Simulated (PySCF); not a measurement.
RuCp(CO)2(OMe), C8H8O3Ru (singlet state).
Cartesian coordinates in Å at the PBE0-D3(BJ)/def2-SVP level; atoms count from 1:
```
atom  x, y, z in Å
Ru1    0.138    0.229   -0.134
C2    -0.586    0.551    1.991
C3     0.561    1.383    1.733
C4     1.666    0.537    1.468
C5     1.215   -0.828    1.556
C6    -0.164   -0.797    1.886
H7    -1.588    0.894    2.241
H8     0.582    2.472    1.765
H9     2.684    0.862    1.258
H10    1.824   -1.719    1.420
H11   -0.817   -1.667    1.941
C12    1.369    0.076   -1.517
O13    2.193    0.024   -2.312
C14   -0.737    1.617   -1.004
O15   -1.239    2.534   -1.475
O16   -1.076   -1.200   -0.844
C17   -1.446   -1.220   -2.168
H18   -2.007   -0.314   -2.493
H19   -2.117   -2.085   -2.339
H20   -0.593   -1.335   -2.874
```

Method used: PBE0-D3(BJ)/def2-SVP geometry optimisation, gas phase, def2 core potentials past Kr (PySCF 2.14.0).

Take the most abundant isotopes and a rigid rotor. The values belong to one conformer.

Q: Give the principal moments of inertia and the rotational constants in MHz.

A: Ia = 475.88, Ib = 675.85, Ic = 703.26 u·Å²; 505379 MHz·u·Å²/I gives A = 1062, B = 747.8, C = 718.6 MHz.

Q: Classify the top.

A: An asymmetric top: κ = (2 × 747.8 − 1062 − 718.6)/(1062 − 718.6) = -0.83.

Q: What does the inertial defect say?

A: Not planar: Δ = Ic − Ia − Ib = -448.47 u·Å². For a rigid frame Δ = −2 Σ m c², so Σ m c² = 224.23 u·Å² lies off the ab plane: 25.30 from hydrogen and 198.93 from heavier atoms. The atom farthest from that plane is 2.87 Å away.

Q: Give the other two planar moments, Paa and Pbb, and the rms extents of the mass along the axes.

A: Paa = Σ m a² = (Ib + Ic − Ia)/2 = 451.61 and Pbb = Σ m b² = (Ia + Ic − Ib)/2 = 251.65 u·Å². With the mass M = 253.95 u, the rms extents √(P/M) along a, b and c are 1.33, 1.00, 0.94 Å.

Q: Predict some low-J microwave lines.

A: The dipole components are |μa| = 3.33 D, |μb| = 0.01 D, |μc| = 1.23 D. The squared components, which scale the intensities, stand as 1.00 : 0.00 : 0.14 (a : b : c). Some lines, for components of 0.1 D or more:

```
type  branch         J(Ka,Kc)   MHz  lower level (cm⁻¹)
   c       Q  3(2,2) ← 3(1,2)   900               0.307
   c       R  1(1,0) ← 0(0,0)  1810               0.000
   c       Q  4(4,1) ← 4(3,1)  2298               0.588
   c       R  2(2,0) ← 1(1,0)  3907               0.060
   c       R  2(2,1) ← 1(1,1)  3934               0.059
   a       R  3(1,3) ← 2(1,2)  4354               0.156
   a       R  4(2,3) ← 3(2,2)  5864               0.337
   a       R  4(3,2) ← 3(3,1)  5869               0.392
   a       R  4(3,1) ← 3(3,0)  5870               0.392
   c       R  3(3,1) ← 2(2,1)  6044               0.191
   c       R  4(2,2) ← 3(1,2)  6793               0.307
   a       R  5(1,4) ← 4(1,3)  7396               0.505
   c       R  5(1,4) ← 4(0,4)  7893               0.488
   c       R  4(4,0) ← 3(3,0)  8167               0.392
   c       R  5(2,4) ← 4(1,4)  8463               0.495
```

Not checked by PBE0-D3(BJ)/def2-SVP frequencies. These are rigid-rotor constants of the computed structure; measured ground-state constants (B0) also hold zero-point vibration. A rigid rotor knows nothing of internal rotation, which can split or shift real lines.

Hardware: one thread of an AMD EPYC, no GPU, shared host. Cost: 19 min of wall time, 1.2 GiB resident at most. These figures are those of the optimisation.
